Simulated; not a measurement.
Results of a calculation; reference values are marked as such.
Task: The francium ion Fr7+ is in [Hg]. Level of theory: Dirac Kohn-Sham, relativistic LDA (MacDonald-Vosko exchange, VWN5 correlation), spin-unpolarised, spherical densities, finite nucleus; Fermi nuclear charge, rms radius of each element as measured or else 0.836 A^(1/3) + 0.57 fm (a radial shooting solver on a logarithmic mesh with Libxc functionals). Sub-shells are occupied by j as written (lower j first in brackets). One electron is removed from 6s1/2, 5d5/2, 5d3/2, 5p3/2 in turn, with full relaxation. Which removal costs least, and what does each cost?

Result: 6s1/2 109.73 eV; 5d5/2 146.77 eV; 5d3/2 152.16 eV; 5p3/2 227.14 eV. The 6s1/2 electron leaves first.

Cost: 5 timed runs behind this took 0.2 s of wall time each, on one thread (processor not recorded).
